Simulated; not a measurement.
Ga II, configuration [Ar] 3d9 4s2 4f1 (not the ground configuration). All-electron calculation, scalar-relativistic Kohn-Sham, r2SCAN, spin-polarised, spherical densities, finite nucleus; open shells are filled with parallel spins first; meta-GGA in the generalised Kohn-Sham scheme; Fermi nuclear charge, rms radius 3.9973 fm. Program: a radial shooting solver on a logarithmic mesh with Libxc functionals.

Radial electron density D(r) = 4 pi r^2 rho(r):

```
   r/bohr * D(r) (the largest magnitude, 43.8, reaches the edge; | marks zero)
 0.007649 |            *
 0.008904 |               *
  0.01045 |                   *
  0.01216 |                       *
  0.01416 |                           *
  0.01662 |                                *
  0.01935 |                                     *
  0.02252 |                                         *
  0.02643 |                                             *
  0.03077 |                                              *
  0.03611 |                                               *
  0.04204 |                                             *
  0.04894 |                                           *
  0.05743 |                                        *
  0.06686 |                                      *
  0.07846 |                                      *
  0.09134 |                                        *
   0.1063 |                                             *
   0.1248 |                                                   *
   0.1453 |                                                      *
   0.1691 |                                                     *
   0.1984 |                                                *
    0.231 |                                       *
   0.2711 |                              *
   0.3156 |                          *
   0.3674 |                          *
   0.4312 |                             *
    0.502 |                                *
   0.5844 |                                *
   0.6858 |                           *
   0.7983 |                     *
   0.9369 |              *
    1.091 |        *
     1.27 |     *
     1.49 |   *
    1.735 |  *
    2.036 | *
     2.37 |*
    2.759 |*
    3.237 *
    3.769 *
    4.388 *
    5.149 *
    5.994 *
    7.034 *
    8.189 *
    9.533 *
    11.19 *
    13.02 *
    15.16 *
    17.79 *
    20.71 *
```

D(r) has 4 maxima, at r = 0.0339, 0.154, 0.539, 8.06 bohr, and minima at 0.0724, 0.342, 4.57 bohr, inside which lie 2.10, 10.92, 29.04 electrons.

Run time: the calculation behind this took 0.56 s of wall time on one thread (processor not recorded).
